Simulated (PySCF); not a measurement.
CrF$_{2}$O$_{2}$, singlet, at a GFN2-xTB geometry (such geometries of metal compounds can be far from the true shape); PySCF with B3LYP/def2-SVP.

This input is right and runs as meant.

PySCF was given this input:
```python
from pyscf import gto, scf, dft

mol = gto.M(
    atom='''
Cr    0.05209847   -0.00918190    0.01711959
O     1.23511899   -0.33445517   -0.92728600
O     0.50205912    0.02829272    1.49812372
F    -0.56708148    1.48699299   -0.39379254
F    -1.11600608   -1.19036352   -0.15927100
''',
    basis='def2-svp',
    verbose=4,
)

mf = dft.RKS(mol)
mf.xc = 'b3lyp'
mf.kernel()
```

It converges to -1394.26895 Eh.

Edit:
```diff
     atom='''
-Cr    0.05209847   -0.00918190    0.01711959
-O     1.23511899   -0.33445517   -0.92728600
-O     0.50205912    0.02829272    1.49812372
-F    -0.56708148    1.48699299   -0.39379254
-F    -1.11600608   -1.19036352   -0.15927100
+Cr    0.09845184   -0.01735128    0.03235134
+O     2.33403662   -0.63202867   -1.75231658
+O     0.94875424    0.05346549    2.83104353
+F    -1.07162869    2.81000950   -0.74416005
+F    -2.10894584   -2.24946104   -0.30097857
 ''',
```

Task: What happens when this is run?

Result: Coordinates in bohr were typed where the program reads ångström. The run doesn't converge: `SCF not converged.`.

Edit:
```diff
 mf.xc = 'b3lyp'
+mf.max_cycle = 3
 mf.kernel()
```

Task: What happens when this is run?

Result: max_cycle is too small for the SCF. The run doesn't converge: `SCF not converged.`.

Edit:
```diff
 mf.xc = 'b3lyp'
+mf.disp = 'd3-bj'
 mf.kernel()
```

Task: Predict the outcome of the edited job.

Result: The dispersion key is misspelt. The program stops before any SCF cycle: `ValueError: Unknown dispersion version d3-bj.`.

Edit:
```diff
-O     0.50205912    0.02829272    1.49812372
+O     0,50205912    0.02829272    1.49812372
```

Task: What does the program do after this edit?

Result: A coordinate of atom 3 has a decimal comma. The run doesn't converge: `SCF not converged.`.
